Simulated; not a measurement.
A set of 12 reactions (isomerisation), with CCSD(T)/CBS values in kJ/mol:

```csv
reaction,ΔE
`O[SiH2]C[SiH2]F` → `C[SiH](F)[SiH2]O`,26.9
`[SiH3]B[CH2][GaH2]` → `C[B]([SiH3])[GaH2]`,38.6
`CCC1=CCCCC1` → `CC#CCCCCC`,129.2
`CC[C]=O`• → `[CH2]C1CO1`•,138.7
`C=C(Br)CO` → `OC/C=C/Br`,8.4
`S[SiH2][CH2][GaH2]` → `[SiH3][CH2][GaH][SH]`,-48.2
`NC#CC[SiH3]` → `CC[SiH2]C#N`,-205.7
`C=C(Br)CO` → `C/C(O)=C/Br`,-41.3
`F[SiH2][S][GeH3]` → `F[SiH](S)[GeH3]`,38.4
`OCO[SiH2][SiH3]` → `CO[SiH](O)[SiH3]`,-165.7
`N[SiH2]/C=C/[SiH3]` → `N[Si]1([SiH3])CC1`,34.3
`N[SiH2]/C=C/[SiH3]` → `C=C(N)[SiH2][SiH3]`,96.0
```

Computed with an electronic-structure code on PBE0-D4/def2-TZVP structures; ΔE is electronic, products minus reactants. CBS: MP2 limit from def2 TZ/QZ plus the TZ coupled-cluster correction, frozen cores. Double bonds are as drawn, so ΔE can hold a change between cis and trans. DFT in def2-TZVPP. B3LYP here is the variant with VWN-RPA as its local correlation; programs differ in this. No spin–orbit coupling; open shells (•) take unrestricted orbitals. For Br, Ga, Ge outer-core shells are correlated without core-valence functions, which leaves a few kJ/mol of doubt a bond. Scalar relativity is left out up to krypton. One conformer a species, not always the lowest.

Give the mean, mean absolute and largest difference (level minus CCSD(T)/CBS, kJ/mol) for: r2SCAN-D4, PBE0-D4, B3LYP-D4, ωB97X-V, ωB97M-V, PBE, PBE0, HF/def2-TZVPP, MP2/def2-TZVPP, CCSD(T)/def2-TZVPP, MP2/def2-QZVPP, SCS-MP2/def2-QZVPP, HF/CBS(def2), CCSD/CBS(def2). (Best estimate.)

The calculation gave: 
```csv
level,mean,mean absolute,largest
r2SCAN-D4,-3.9,8.4,-18.6
PBE0-D4,-3.5,12.6,-27.7
B3LYP-D4,-0.9,5.5,15.0
ωB97X-V,-1.3,5.7,-12.4
ωB97M-V,0.6,2.6,6.2
PBE,-6.4,14.1,-30.5
PBE0,-4.1,12.4,-26.9
HF/def2-TZVPP,3.0,10.0,37.8
MP2/def2-TZVPP,1.2,4.4,9.6
CCSD(T)/def2-TZVPP,0.0,1.8,-7.3
MP2/def2-QZVPP,1.3,4.3,8.7
SCS-MP2/def2-QZVPP,1.7,5.3,9.7
HF/CBS(def2),3.3,10.4,38.5
CCSD/CBS(def2),0.0,1.4,3.5
```

The largest T1 diagnostic in the set is 0.017, for `CC[C]=O`• (customary mark 0.045).

CCSD(T)/CBS is a level of theory with its own doubt, and the functionals carry their triple-zeta basis error, so these figures describe this set and don't rank the functionals.

Wall times of runs on species here (9 to 22 atoms): PBE0-D4/def2-TZVPP single point (22 runs), 0.95 to 9.1 s each on 2 to 4 threads, plus one NVIDIA H100 GPU for 2 of the runs; wB97X-V/def2-TZVPP single point (22 runs), 2.5 to 20 s each on 2 to 4 threads, plus one NVIDIA H100 GPU for 2 of the runs; MP2/def2-QZVPP single point (22 runs), 5 to 74 s each on 2 to 4 threads, plus one NVIDIA H100 GPU for 2 of the runs; CCSD(T)/def2-TZVPP single point (22 runs), 22 s to 16 min each on 2 to 4 threads, plus one NVIDIA H100 GPU for 2 of the runs. They ran on various AMD EPYC, Arm Neoverse and Intel Xeon processors (where recorded). Some hosts and some GPUs were shared with other jobs. The program was a development build.
